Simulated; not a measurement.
The tennessine ion Ts89+, configuration [Ar] 3d10 (not the ground configuration). All-electron calculation, scalar-relativistic Kohn-Sham, BLYP, spin-polarised, spherical densities, point nucleus. Program: a radial shooting solver on a logarithmic mesh with Libxc functionals.

Local quantities along the radius. ELF = 1/(1 + alpha^2) is the electron localisation function; alpha = (tau - tau_W)/tau_unif compares the Pauli kinetic energy density with that of the uniform gas (summed over spins). tau is taken from the large components.

```
   r/bohr * ELF (the largest magnitude, 1, reaches the edge; | marks zero)
0.0004774 |                                                      *
 0.000534 |                                                      *
0.0005925 |                                                      *
0.0006575 |                                                      *
0.0007354 |                                                      *
 0.000816 |                                                      *
0.0009054 |                                                      *
 0.001013 |                                                      *
 0.001124 |                                                      *
 0.001247 |                                                      *
 0.001395 |                                                      *
 0.001547 |                                                      *
 0.001717 |                                                      *
 0.001921 |                                                      *
 0.002131 |                                                      *
 0.002365 |                                                      *
 0.002645 |                                                      *
 0.002935 |                                                      *
 0.003256 |                                                      *
 0.003642 |                                                     *
 0.004042 |                                                     *
 0.004485 |                                                    *
 0.005016 |                                                   *
 0.005566 |                                                  *
 0.006176 |                                               *
 0.006908 |                                           *
 0.007665 |                                     *
 0.008505 |                              *
 0.009513 |                        *
  0.01056 |                    *
  0.01171 |                 *
   0.0131 |                 *
  0.01454 |                   *
  0.01613 |                       *
  0.01804 |                            *
  0.02002 |                                 *
  0.02221 |                                     *
  0.02484 |                                        *
  0.02757 |                                         *
  0.03059 |                                         *
  0.03421 |                                       *
  0.03796 |                                  *
  0.04212 |                            *
  0.04712 |                     *
  0.05228 |                  *
  0.05801 |                  *
  0.06489 |                      *
    0.072 |                            *
  0.07989 |                                   *
  0.08936 |                                       *
  0.09915 |                                          *
     0.11 |                                          *
   0.1231 |                                         *
   0.1365 |                                       *
   0.1515 |                                  *
   0.1695 |                         *
    0.188 |               *
   0.2086 |       *
   0.2334 | *
    0.259 |*
   0.2873 *
   0.3214 *
   0.3566 *
```

On this mesh the ELF has minima near r = 0.013, 0.052 bohr, which separate the shells, and maxima near 0.028 (0.77), 0.11 (0.79).

The calculation behind this took 0.16 s of wall time on one thread of Arm Neoverse V2. The host was shared with other jobs.
